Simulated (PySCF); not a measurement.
ClGaH₂O₂. Atoms are numbered in the order given.

```xyz
6

Ga    -0.0021     0.3030     0.0000
Cl    -0.0486    -1.8401     0.0000
O     -1.5384     1.1905     0.0000
H     -1.4129     2.1496     0.0000
O      1.5368     1.1983     0.0000
H      2.3179     0.6290     0.0000
```
Charge 0, spin multiplicity 1.

Coordinates come from a B3LYP-D3(BJ)/def2-SVP optimisation. The values are those of a single conformer.

Level of theory: PBE0/def2-TZVPD run with PySCF.

Mulliken values depend strongly on the basis, most of all with diffuse functions as here. ESP charges are fitted to the potential on shells at 1.4 to 2.0 van der Waals radii. Atomic charges (e):

```tsv
atom	ESP fit	Mulliken	meta-Löwdin	IAO
Ga1	0.87	0.67	1.03	1.10
Cl2	-0.26	-0.32	-0.29	-0.31
O3	-0.70	-0.46	-0.71	-0.76
H4	0.41	0.30	0.35	0.37
O5	-0.67	-0.49	-0.72	-0.77
H6	0.35	0.29	0.35	0.37
```
